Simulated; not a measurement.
Reactions of C$_{3}$H$_{9}$CdN, SMILES `C[CH](C)[Cd][NH2]`.

Isolated molecules relaxed with PBE0-D4/def2-TZVP; ΔE leaves out vibrations. CCSD(T)/CBS adds triple-zeta CCSD(T) − MP2 to the extrapolated MP2 energy (def2 sets, frozen cores). This one scheme is used for every species. def2 core potentials past Kr. For Cd, Ga, Te outer-core shells are correlated without core-valence functions, which leaves a few kJ/mol of doubt a bond. Scalar relativity is left out up to krypton. Each species was taken in one conformer, which may not be the lowest.

```json
{"reaction": "`C[CH](C)[Cd][NH2]` + `OCC=S` → `COCC=S` + `C[CH2][Cd][NH2]`", "MP2/CBS(def2) (kJ/mol)": "56", "CCSD(T)/CBS(def2) (kJ/mol)": "49"}
{"reaction": "`C[CH](C)[Cd][NH2]` + `[SiH]S` → `CS[SiH]` + `C[CH2][Cd][NH2]`", "MP2/CBS(def2) (kJ/mol)": "-2", "CCSD(T)/CBS(def2) (kJ/mol)": "-1"}
{"reaction": "`C[CH](C)[Cd][NH2]` + `CSC(C)C` → `C[S][Cd][NH2]` + `CC(C)C(C)C`", "MP2/CBS(def2) (kJ/mol)": "-115", "CCSD(T)/CBS(def2) (kJ/mol)": "-120"}
{"reaction": "`C[CH](C)[Cd][NH2]` + `OC(=S)[TeH]` → `COC(=S)[TeH]` + `C[CH2][Cd][NH2]`", "MP2/CBS(def2) (kJ/mol)": "34", "CCSD(T)/CBS(def2) (kJ/mol)": "31"}
{"reaction": "`C[CH](C)[Cd][NH2]` + `C[O][Ga]([OH])[O]C` → `C[O][Ga]([O]C)[O]C` + `C[CH2][Cd][NH2]`", "MP2/CBS(def2) (kJ/mol)": "64", "CCSD(T)/CBS(def2) (kJ/mol)": "57"}
```

Largest T1 diagnostic: 0.016, for `[SiH]S`.

Wall times of runs on species here: PBE0-D4/def2-TZVP vibrational analysis (9 runs), 30 s to 4.4 min each. They ran on 2 to 4 threads of various AMD EPYC, Arm Neoverse and Intel Xeon processors (where recorded), plus one NVIDIA H100 GPU for one of the runs. Some shared hosts and GPUs; development build.
